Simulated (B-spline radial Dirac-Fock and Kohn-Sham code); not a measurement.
# Photoabsorption cross section of At⁴⁺ by shell

System: At⁴⁺, configuration [Xe] 4f14 5d10 6s2 6p1.

Input file task.json (cfg lists n, l and occupation; rrms is the nuclear radius in fm):

```json
{"items": [{
  "Z": 85,
  "q": 4,
  "cfg": [[1, 0, 2], [2, 0, 2], [2, 1, 6], [3, 0, 2], [3, 1, 6], [3, 2, 10], [4, 0, 2], [4, 1, 6], [4, 2, 10], [4, 3, 14], [5, 0, 2], [5, 1, 6], [5, 2, 10], [6, 0, 2], [6, 1, 1]],
  "A": 210,
  "rrms": 5.5391,
  "do": ["binding", "quiet", "photo"],
  "hv": [154.0, 800, 1030.0, 1240.0, 1253.6, 1550.0, 2020.0, 2984.4, 8420.0, 13300.0, 15000, 30000, 40000, 59318.2, 100000, 152000.0]
}]}
```

Run with: `python xray_run.py task.json out`

Method: Dirac-Hartree-Slater photoionisation with all multipoles and Dirac-Fock thresholds. Computed with an atomic code on a B-spline grid.

Computed thresholds (eV): K 95772.4, L1 17540.6, L2 16829.7, L3 14259.8, M1 4372.3, M2 4053.6, M3 3468.5, M4 2955.9, M5 2834.8, N1 1098.0, N2 957.8, N3 810.6, N4 583.6, N5 556.2, N6 258.1, N7 251.8, O1 250.7, O2 198.6, O3 168.9, O4 91.81, O5 87.86, P1 61.36, P2 49.82, P3 45.28.

```tsv
photon energy (eV)	total (b)	K (%)	L (%)	M (%)	N (%)	O (%)	P (%)
154	792000	–	–	–	–	92.9	7.1
800	2.765e+06	–	–	–	92.1	7.6	0.2
1030	1.940e+06	–	–	–	91.9	7.9	0.2
1240	1.398e+06	–	–	–	91.4	8.4	0.2
1253.6	1.369e+06	–	–	–	91.3	8.4	0.2
1550	894000	–	–	–	90.4	9.3	0.3
2020	511900	–	–	–	89.3	10.4	0.3
2984.4	794000	–	–	73.0	23.7	3.2	0.1
8420	78040	–	–	77.4	19.1	3.4	0.2
13300	24100	–	–	77.0	19.2	3.6	0.2
15000	43190	–	59.3	31.3	7.8	1.5	0.1
30000	11460	–	75.6	18.7	4.7	1.0	0.1
40000	5330	–	75.8	18.4	4.7	1.0	0.1
59318.2	1839	–	76.0	18.2	4.7	1.0	0.1
100000	2015	78.1	16.7	4.0	1.0	0.2	0.0
152000	680.9	79.4	15.6	3.7	1.0	0.2	0.0
```
